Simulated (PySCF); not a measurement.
Compound: 3-bromopyridine 1-oxide, C₅H₄BrNO.
Numbering: `[O-:1][n+:2]1[cH:3][cH:4][cH:5][c:6]([Br:7])[cH:8]1` (hydrogens: H9 on C3; H10 on C4; H11 on C5; H12 on C8)
Bond orders are those of one Lewis drawing.

Method: PBE0-D3(BJ)/def2-SVP geometry optimisation, gas phase (PySCF 2.14.0); density fitting, grid level 2; the optimiser is geomeTRIC in internal coordinates, started from a GFN2-xTB structure.

Step 0: E = -78798.7538 eV
```
atom  x, y, z in Å  |  force x, y, z in eV/Å
O1     -1.9043    2.3064   -0.0770   -0.058   0.116  -0.008
N2     -1.3950    1.1684   -0.0239   -0.293   0.566  -0.017
C3     -2.1705    0.0569    0.0382   -0.343  -0.473   0.022
C4     -1.6269   -1.2035    0.0971    0.316   0.170  -0.010
C5     -0.2512   -1.3806    0.0949    0.050   0.024  -0.003
C6      0.5280   -0.2347    0.0315    0.522  -0.207   0.008
Br7     2.4218   -0.3652    0.0224   -0.375   0.051   0.002
C8     -0.0479    1.0143   -0.0258    0.615  -0.054  -0.007
H9     -3.2332    0.2414    0.0370   -0.354   0.229  -0.008
H10    -2.2839   -2.0569    0.1452   -0.346  -0.355   0.020
H11     0.1963   -2.3589    0.1399    0.211  -0.445   0.021
H12     0.5276    1.9259   -0.0756    0.055   0.376  -0.020
```

Step 1: E = -78798.7885 eV
```
atom  x, y, z in Å  |  force x, y, z in eV/Å
O1     -1.9046    2.3122   -0.0773    0.038  -0.088   0.005
N2     -1.3957    1.1737   -0.0238   -0.025   0.063  -0.006
C3     -2.1805    0.0500    0.0389   -0.008   0.090  -0.004
C4     -1.6225   -1.2100    0.0971   -0.097  -0.105   0.006
C5     -0.2421   -1.3924    0.0948    0.042  -0.042   0.002
C6      0.5405   -0.2415    0.0316   -0.092   0.021   0.001
Br7     2.4093   -0.3613    0.0244    0.159  -0.020  -0.002
C8     -0.0332    1.0166   -0.0270   -0.048   0.043   0.000
H9     -3.2479    0.2670    0.0372    0.008  -0.017   0.000
H10    -2.2958   -2.0700    0.1456    0.038   0.036  -0.002
H11     0.2113   -2.3832    0.1403   -0.016   0.034  -0.001
H12     0.5220    1.9520   -0.0780    0.000  -0.015   0.001
```

**Question.** Estimate the geometry and energy of step 2. (The exact step hangs on the optimiser's Hessian estimate; all steps are aligned on step 1, rigid shifts and turns removed.)

**Answer.** E = -78798.7891 eV, largest force 0.069 eV/Å
```
atom  x, y, z in Å  |  force x, y, z in eV/Å
O1     -1.9060    2.3103   -0.0770    0.013  -0.007   0.000
N2     -1.3957    1.1737   -0.0239   -0.016   0.003   0.001
C3     -2.1804    0.0502    0.0387   -0.031   0.001   0.000
C4     -1.6261   -1.2126    0.0974    0.034   0.060  -0.003
C5     -0.2438   -1.3902    0.0952    0.039  -0.046   0.002
C6      0.5411   -0.2400    0.0318   -0.027   0.004   0.000
Br7     2.4179   -0.3651    0.0233   -0.036   0.001   0.000
C8     -0.0333    1.0185   -0.0266    0.014  -0.013   0.000
H9     -3.2475    0.2668    0.0365   -0.002  -0.001   0.000
H10    -2.2974   -2.0723    0.1457    0.008   0.003   0.000
H11     0.2101   -2.3796    0.1407    0.003  -0.005   0.001
H12     0.5218    1.9535   -0.0777    0.001   0.000   0.000
```

The energy changes by -0.0006 eV. The first-order estimate −F·Δx gives -0.0021 eV and the mean of the old and new forces, exact on a quadratic surface, -0.0006 eV. The step makes an angle of 56° with the force vector and moves no atom by more than 0.009 Å.

The cost below is that of the whole optimisation. Time: 53 s of wall time; peak memory 0.74 GiB. Hardware: one thread of an Arm Neoverse V1, on a shared host.
